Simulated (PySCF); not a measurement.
Correlation energy of N⁺ (nitrogen, charge +1)

[He] 2s1 2p3, high-spin 5S determinant (an excited configuration). All numbers are calculated (PySCF 2.14, no relativity, point nucleus, in aug-cc-pwCVTZ (7s6p4d2f, 59 functions)). Frozen: 1s2; 4 electrons correlated.

| level | correlation energy (mhartree) |
| --- | --- |
| CCSD | -34.36 |
| (T) | -0.21 |
| CCSD(T) | -34.57 |

Diagnostics: T1 = 0.0019, D1 = 0.0030, largest double amplitude 0.019.

Cost of the coupled-cluster step: about 0.8 core-seconds, for 4 correlated electrons.
